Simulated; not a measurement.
The multiplicity was assumed; other spin states weren't computed.

Level of theory: frozen-core CCSD(T)/def2-SVPD // PBE0-D3(BJ)/def2-SVP run with an electronic-structure code. The restricted HF reference is unstable towards unrestricted orbitals.

Input:
```yaml
crystal:
  periodic: [false, false, false]
  atoms:
    - { symbol: B, position_ang: [2.614703, 0.000235, 0.750739] }
    - { symbol: B, position_ang: [2.115614, 1.537339, 0.749161] }
    - { symbol: B, position_ang: [0.808671, 2.488229, 0.748036] }
    - { symbol: B, position_ang: [-0.807588, 2.488527, 0.748265] }
    - { symbol: B, position_ang: [-2.114803, 1.538008, 0.749778] }
    - { symbol: B, position_ang: [-2.614522, 0.001111, 0.751482] }
    - { symbol: B, position_ang: [-2.115354, -1.535955, 0.752524] }
    - { symbol: B, position_ang: [-0.80845, -2.486915, 0.752701] }
    - { symbol: B, position_ang: [0.807806, -2.487156, 0.752474] }
    - { symbol: B, position_ang: [2.115051, -1.536675, 0.75192] }
    - { symbol: B, position_ang: [2.487759, 0.807053, -0.751431] }
    - { symbol: B, position_ang: [1.537278, 2.11429, -0.752938] }
    - { symbol: B, position_ang: [0.000347, 2.613909, -0.753449] }
    - { symbol: B, position_ang: [-1.536737, 2.114802, -0.75249] }
    - { symbol: B, position_ang: [-2.487668, 0.807875, -0.750724] }
    - { symbol: B, position_ang: [-2.487975, -0.808378, -0.749281] }
    - { symbol: B, position_ang: [-1.537466, -2.115608, -0.748722] }
    - { symbol: B, position_ang: [-0.000559, -2.615267, -0.748773] }
    - { symbol: B, position_ang: [1.536524, -2.116108, -0.749176] }
    - { symbol: B, position_ang: [2.48747, -0.809216, -0.749994] }
basis:
  gaussian: { orbitals: def2-SVPD }
correlation:
  method: ccsd_t
```

Output:

```
Functional definition: HF
3976 factors; integrals over basis functions are off by at most 3.2e-4 eV
mean field evaluation 1: about -13398.5206 eV, gradient 4.7e1 eV
mean field evaluation 2: about -13401.4582 eV, gradient 4.6e1 eV
mean field evaluation 4: about -13410.1579 eV, gradient 9.0e0 eV
mean field evaluation 8: about -13410.4424 eV, gradient 2.5e-4 eV
mean field -13410.44237831 eV, -492.8246674786 hartree, gradient 2.1e-6 eV, S^2 0.000000; 0 other end points of the search recorded, 0 dependent functions left out; unrestricted orbitals would lower it
mean field evaluation 16: about -13410.4428 eV, gradient 1.0e0 eV
20 core orbitals not correlated
reference -13410.44237831 eV, -492.8246674786 hartree; 30, 30 occupied and 350, 350 virtual orbitals, 3976 factors
second order -50.09939121 eV of doubles, -0.00000000 eV of singles
cycle   1  -44.86955503 eV  change     5.2e0 eV  update   3.9e-1
cycle   2  -47.54388981 eV  change    -2.7e0 eV  update   2.3e-1
cycle   3  -48.05559044 eV  change   -5.1e-1 eV  update   3.2e-2
cycle   4  -48.05335324 eV  change    2.2e-3 eV  update   1.1e-2
cycle   5  -48.04817428 eV  change    5.2e-3 eV  update   3.2e-3
cycle   6  -48.04865391 eV  change   -4.8e-4 eV  update   1.1e-3
cycle   7  -48.04820985 eV  change    4.4e-4 eV  update   3.8e-4
cycle   8  -48.04791920 eV  change    2.9e-4 eV  update   1.3e-4
cycle   9  -48.04800021 eV  change   -8.1e-5 eV  update   4.6e-5
cycle  10  -48.04803339 eV  change   -3.3e-5 eV  update   1.7e-5
perturbative correction -4.29248726 eV, -0.1577459972 hartree
Total energy: -13462.78289896 eV, -494.7481461346 hartree
```

Cost: around 6 core-hours (rough).
